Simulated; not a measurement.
A set of 12 reactions (group exchange), with CCSD(T)/CBS values in kJ/mol:

| reaction | ΔE |
| --- | --- |
| `FC([SiH3])[SiH2][SiH3]` + `[OH][GeH3]` → `[OH][GeH2][SiH2][SiH3]` + `FC[SiH3]` | -32.7 |
| `FC1([SiH3])O[SiH2]1` + `BOC[SiH3]` → `BOC([SiH3])[SiH3]` + `FC1O[SiH2]1` | -1.8 |
| `B[SiH2]C=O` + `FC[SiH3]` → `B[SiH2][SiH2]CF` + `C=O` | -40.1 |
| `[CH3][AlH][SiH2]C` + `BC` → `C[BH][AlH][SiH2]C` + CH₄ | 22.4 |
| `C[C@H](F)[Si@H](F)Cl` + `C[SiH2]OC(F)F` → `C[SiH2][SiH](F)Cl` + `CC(F)OC(F)F` | 117.8 |
| `Cl[Si](Cl)(Cl)[SeH]` + `COC(Cl)I` → `CO[Si](Cl)(Cl)[SeH]` + `ClC(Cl)I` | 5.2 |
| `CO[SiH](O)S` + SiH₄ → `CO[SiH]([SiH3])S` + H₂O | 106.8 |
| `CO[SiH](O)C=O` + `CF` → `O=C[SiH](O)CF` + CH₃OH | 130.4 |
| `CN([SiH2]O)[SiH2]Cl` + `C=C1C=C1` → `C=C1C=C1C` + `O[SiH2]N[SiH2]Cl` | -74.0 |
| `C=C[Se]C=N` + `F[SiH](F)F` → `C=C[Se][Si](F)(F)F` + `C=N` | -70.9 |
| `OBCCl` + `CI` → `ClCCI` + `BO` | 46.8 |
| `[SiH3]B1OCO1` + `OCN[SiH3]` → `OC([SiH3])N[SiH3]` + `B1OCO1` | 5.6 |

Calculated with an electronic-structure code (gas phase, PBE0-D4/def2-TZVP geometries, no zero-point term in ΔE). CBS: MP2 limit from def2 TZ/QZ plus the TZ coupled-cluster correction, frozen cores. This one scheme is used for every species. Functionals use def2-TZVPP. B3LYP here is the variant with VWN-RPA as its local correlation; programs differ in this. Elements past krypton have def2 core potentials. For Ge, I, Se outer-core shells are correlated without core-valence functions, which leaves a few kJ/mol of doubt a bond. Scalar relativity is left out up to krypton. Each species was taken in one conformer, which may not be the lowest. Close contacts that the SMILES don't draw, and that count in the energies: F···B 1.84 Å in `B[SiH2][SiH2]CF`.

(1) Give the mean, mean absolute and largest difference (level minus CCSD(T)/CBS, kJ/mol) for: r2SCAN-D4, ωB97X-V, ωB97M-V, B2PLYP, PBE, PBE0, B3LYP, MP2/def2-TZVPP, SCS-MP2/def2-TZVPP, CCSD/def2-TZVPP, MP2/def2-QZVPP, SCS-MP2/def2-QZVPP, MP2/CBS(def2), CCSD/CBS(def2). (An estimate is asked.)

The largest T1 diagnostic in the set is 0.016, for `B[SiH2]C=O` (customary mark 0.02).

CCSD(T)/CBS is a level of theory with its own doubt, and the functionals carry their triple-zeta basis error, so these figures describe this set and don't rank the functionals.

## Answers

(1) The program gave:
```tsv
level	mean	mean absolute	largest
r2SCAN-D4	0.8	5.0	10.8
ωB97X-V	0.9	2.7	-8.0
ωB97M-V	1.9	3.5	8.5
B2PLYP	3.3	4.4	11.1
PBE	-2.5	11.3	-22.7
PBE0	-1.8	8.2	-17.3
B3LYP	3.6	6.6	16.7
MP2/def2-TZVPP	2.0	4.5	8.7
SCS-MP2/def2-TZVPP	3.3	4.9	12.8
CCSD/def2-TZVPP	1.7	2.3	7.6
MP2/def2-QZVPP	1.7	4.4	9.5
SCS-MP2/def2-QZVPP	3.1	5.3	10.9
MP2/CBS(def2)	1.2	4.0	10.6
CCSD/CBS(def2)	0.9	2.0	6.9
```

Wall-clock times of runs on species here (3 to 15 atoms): PBE0-D4/def2-TZVPP single point (47 runs), 0.2 to 14 s each on 2 to 4 threads, plus one NVIDIA H100 GPU for 5 of the runs; B97M-V/def2-TZVPP single point (28 runs), 0.55 to 26 s each on 2 to 4 threads; wB97M-V/def2-TZVPP single point (47 runs), 0.55 to 39 s each on 2 to 4 threads, plus one NVIDIA H100 GPU for 5 of the runs; CCSD(T)/def2-QZVPP single point (12 runs), 1.4 to 87 s each on 2 to 4 threads, plus one NVIDIA H100 GPU for 2 of the runs; PBE0-D4/def2-TZVP relaxation (47 runs), 0.8 s to 4.1 min each on 2 to 4 threads, plus one NVIDIA H100 GPU for 6 of the runs; PBE0-D4/def2-TZVP vibrational analysis (28 runs), 0.8 s to 10 min each on 2 to 4 threads. They ran on various AMD EPYC, Arm Neoverse and Intel Xeon processors (where recorded). Some hosts and some GPUs were shared, and the program was a development build.
